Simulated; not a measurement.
Reaction (redistribution): `N=[CH][AlH2]` + `[OH][Ga]([OH])[Cl]` → `N=[CH][AlH][OH]` + `[OH][GaH][Cl]`

Calculated with an electronic-structure code (gas phase, PBE0-D4/def2-TZVP geometries, no zero-point term in ΔE). CBS: MP2 limit from def2 TZ/QZ plus the TZ coupled-cluster correction, frozen cores. DFT in def2-TZVPP. B3LYP here is the variant with VWN-RPA as its local correlation; programs differ in this. For Ga outer-core shells are correlated without core-valence functions, which leaves a few kJ/mol of doubt a bond. Scalar relativity is left out up to krypton. One conformer a species, not always the lowest.

`N=[CH][AlH2]`:

Z-matrix (Å, degrees):
```
C
Al 1 1.979
N 1 1.277 2 115.2
H 1 1.104 2 124.3 3 -179.7
H 2 1.590 1 119.4 3 178.1
H 2 1.580 1 118.7 3 -1.8
H 3 1.025 1 112.2 2 -179.7
```

`[OH][Ga]([OH])[Cl]`:

Cartesian coordinates in Å:
```
O -0.306 -1.059 -1.027
Ga -0.113 0.304 0.090
O 1.144 0.247 1.329
Cl -1.365 2.012 -0.028
H -1.014 -0.937 -1.664
H 1.655 -0.567 1.299
```

`N=[CH][AlH][OH]`:

Cartesian coordinates in Å:
```
N 1.743 -0.329 -0.814
C 0.745 -1.007 -0.400
Al -0.848 -0.139 0.378
O -0.639 1.543 0.385
H 1.584 0.674 -0.681
H 0.852 -2.095 -0.514
H -2.163 -0.824 0.934
H -1.274 2.177 0.711
```

`[OH][GaH][Cl]`:

Z-matrix (Å, degrees):
```
Ga
O 1 1.772
Cl 1 2.145 2 115.0
H 1 1.541 2 122.5 3 180.0
H 2 0.960 1 113.5 3 0.0
```

Q: Is it downhill or uphill in electronic energy at CCSD(T)/CBS, and by how much? (An estimate is asked.)

A: the program gave: Downhill: ΔE = -99.8 kJ/mol.

Q: What do these levels give: BLYP-D4, r2SCAN-D4, B3LYP-D4, r2SCANh-D4, ωB97M-V, B2PLYP, PBE-QIDH, PBE, RPA@PBE/def2-TZVPP, CCSD/def2-SVP, CCSD(T)/def2-SVP, SCS-MP2/def2-TZVPP? (An estimate is asked.)

A: the program gave: BLYP-D4 -104.6, r2SCAN-D4 -105.9, B3LYP-D4 -104.2, r2SCANh-D4 -105.4, ωB97M-V -104.3, B2PLYP -101.1, PBE-QIDH -98.2, PBE -102.7, RPA@PBE/def2-TZVPP -90.9, CCSD/def2-SVP -83.6, CCSD(T)/def2-SVP -83.1, SCS-MP2/def2-TZVPP -94.1 kJ/mol.

Largest T1 diagnostic among the species: 0.013.

At CCSD(T), def2-SVP lies +16.6 kJ/mol from the extrapolated value and def2-TZVPP +4.5 kJ/mol. Leaving LDA and LC-ωPBE aside and taking each functional with its dispersion term where it has one, the values spread over 7.7 kJ/mol, from r2SCAN-D4 to PBE-QIDH. LDA lies −7.9 kJ/mol from PBE without D4.

Wall-clock times of runs on species here (5 to 8 atoms): BLYP-D4/def2-TZVPP single point (4 runs), 1.1 to 1.8 s each; LC-wPBE/def2-TZVPP single point (2 runs), 1.4 to 2.1 s each; B3LYP-D4/def2-TZVPP single point (4 runs), 1.8 to 2.8 s each; B97M-V/def2-TZVPP single point (4 runs), 4.3 to 7.5 s each; PBE0-D4/def2-TZVP relaxation (4 runs), 10 to 21 s each; PBE0-D4/def2-TZVP vibrational analysis (4 runs), 42 to 78 s each. They ran on 2 threads of Arm Neoverse V2 (where recorded). Some hosts were shared with other jobs. The program was a development build.
